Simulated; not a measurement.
Species: BPH$_{6}$, charge 0, triplet. This is a triplet of a species whose SMILES is closed-shell, likely an excited state. BPH6 (parent SMILES B.P, triplet).
B3LYP-D3(BJ)/def2-TZVP minimum from the program:
```xyz
8

B      0.5350     1.1620     0.7438
H      1.7154     1.2092     0.6113
H     -0.1698     2.1034     0.5704
H      0.1143     0.3112     1.5349
P     -0.2146    -0.4706    -0.3987
H      1.1760    -1.0508    -0.3560
H     -1.5441     0.2394    -0.4150
H     -0.7483    -1.5631     0.3154
```
Charge 0, spin multiplicity 3.

Total energies in cc-pV(D+d)Z, 14 correlated electrons, 6 frozen orbitals. Radicals and triplets start from unrestricted determinants; spin-orbit coupling is neglected. Cores are frozen in correlated methods. No relativity. The UHF reference of H6BP (parent SMILES B.P, triplet) is spin-contaminated (<S^2> up to 0.04 over the pure value in the sets run). The spin of H6BP (parent SMILES B.P, triplet) was assumed, and the state is the lowest solution found for it.

```csv
method,program,energy (Eh),minus CCSDT(Q) (mEh)
HF,unnamed code,-368.74669,291.92
MP2,unnamed code,-368.97862,59.99
CCSD,unnamed code,-369.02927,9.34
CCSD(T),unnamed code,-369.03687,1.74
CCSDT(Q),unnamed code,-369.03861,0.00
```

Rough core times of the program's runs on a shared machine: CCSD(T) under 20 s, CCSDT(Q) 3 min.
